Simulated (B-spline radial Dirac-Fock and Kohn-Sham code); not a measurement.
# Internal conversion coefficients of Og at 953 keV

Z = 118 (oganesson), transition energy 953 keV. The computed values come from a B-spline atomic structure program: a Dirac-Hartree-Slater potential of the neutral atom with a Latter tail (no hole, which puts coefficients of high multipoles low close above an edge), finite nucleus with surface currents. Subshells that would emit electrons below 1 keV are left out.

```csv
subshell,electron energy (keV),E1,E2,E4,E5,M4
K,730.68,0.00835,0.0357,0.125,0.192,0.877
L1,906.44,0.00148,0.0104,0.0765,0.166,0.467
L2,907.26,0.000506,0.0118,0.158,0.398,0.204
L3,922.16,7.86e-05,0.000627,0.00528,0.0177,0.0714
M1,940.31,0.000355,0.00274,0.0228,0.0523,0.136
M2,940.79,0.000136,0.00339,0.0483,0.126,0.0633
M3,944.43,2.38e-05,0.000203,0.00178,0.00624,0.0254
M4,945.26,4.48e-07,4.29e-06,0.000165,0.00122,0.000762
M5,945.84,5.19e-07,1.27e-06,3.28e-05,0.000143,0.000138
total,,0.0111,0.0676,0.469,1.04,1.94
```

Question: For a pure E4 transition, what fraction of decays emits a photon?

Answer: 1/(1 + α) = 0.681 with the total α = 0.469; the total includes the outer subshells that are not listed.
